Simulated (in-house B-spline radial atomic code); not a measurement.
Bk3+: [Xe] (4f5/2)5 (4f7/2)8 5d10 5f9 6s2 6p6 (with a hole in an inner shell)

Method: Dirac-Kohn-Sham PBE, spherical fractional occupations, Fermi nucleus of rms radius 5.81532 fm. Calculated with a B-spline radial code for spherical atoms.

Screening seen three ways: the hydrogenic charge with the same mean radius, Z_r = [3n² - l(l+1)]/(2<r>), the one with the same energy, Z_e = n√(-2ε), and Slater's rules. Values are occupation-weighted means over j. An effective charge above Z reflects the relativistic contraction of the inner shells.

```json
{"shell": "1s", "electrons": "2", "ε (eV)": "-131760", "<r> (bohr)": "0.01261", "Z_r": "119.00", "Z_e": "98.41", "Slater": "96.70"}
{"shell": "2s", "electrons": "2", "ε (eV)": "-25162", "<r> (bohr)": "0.05203", "Z_r": "115.32", "Z_e": "86.01", "Slater": "92.85"}
{"shell": "2p", "electrons": "6", "ε (eV)": "-21012", "<r> (bohr)": "0.04906", "Z_r": "101.92", "Z_e": "78.60", "Slater": "92.85"}
{"shell": "3s", "electrons": "2", "ε (eV)": "-6503.2", "<r> (bohr)": "0.1358", "Z_r": "99.43", "Z_e": "65.59", "Slater": "85.75"}
{"shell": "3p", "electrons": "6", "ε (eV)": "-5343.6", "<r> (bohr)": "0.1401", "Z_r": "89.22", "Z_e": "59.45", "Slater": "85.75"}
{"shell": "3d", "electrons": "10", "ε (eV)": "-4211.8", "<r> (bohr)": "0.1294", "Z_r": "81.12", "Z_e": "52.78", "Slater": "75.85"}
{"shell": "4s", "electrons": "2", "ε (eV)": "-1744", "<r> (bohr)": "0.293", "Z_r": "81.92", "Z_e": "45.29", "Slater": "69.25"}
{"shell": "4p", "electrons": "6", "ε (eV)": "-1358", "<r> (bohr)": "0.3151", "Z_r": "73.00", "Z_e": "39.96", "Slater": "69.25"}
{"shell": "4d", "electrons": "10", "ε (eV)": "-938.99", "<r> (bohr)": "0.3283", "Z_r": "63.97", "Z_e": "33.23", "Slater": "57.85"}
{"shell": "4f", "electrons": "13", "ε (eV)": "-539.01", "<r> (bohr)": "0.3192", "Z_r": "56.39", "Z_e": "25.18", "Slater": "46.80"}
{"shell": "5s", "electrons": "2", "ε (eV)": "-420.32", "<r> (bohr)": "0.5972", "Z_r": "62.79", "Z_e": "27.79", "Slater": "40.20"}
{"shell": "5p", "electrons": "6", "ε (eV)": "-294.62", "<r> (bohr)": "0.6686", "Z_r": "54.59", "Z_e": "23.27", "Slater": "40.20"}
{"shell": "5d", "electrons": "10", "ε (eV)": "-154.27", "<r> (bohr)": "0.7784", "Z_r": "44.32", "Z_e": "16.84", "Slater": "26.85"}
{"shell": "6s", "electrons": "2", "ε (eV)": "-82.532", "<r> (bohr)": "1.306", "Z_r": "41.33", "Z_e": "14.78", "Slater": "12.60"}
{"shell": "6p", "electrons": "6", "ε (eV)": "-52.098", "<r> (bohr)": "1.6", "Z_r": "33.12", "Z_e": "11.74", "Slater": "12.60"}
{"shell": "5f", "electrons": "9", "ε (eV)": "-33.235", "<r> (bohr)": "1.124", "Z_r": "28.03", "Z_e": "7.81", "Slater": "17.20"}
```

The least bound orbital is 5f7/2 at -32.5 eV, while the most diffuse is 6p3/2 (<r> = 1.678 bohr against 1.137 bohr): energy order and size order differ. The part-filled 4f shell lies below the filled 6p shell in orbital energy.

For the 1s electron the small component carries 14.4 % of the norm, the zero-frequency Breit interaction raises the level by 616.7 eV, self-energy by 436.3 eV, and vacuum polarisation lowers it by 118 eV.

Timing: the run behind this needed 1.4 s (wall time) on one thread (processor not recorded).
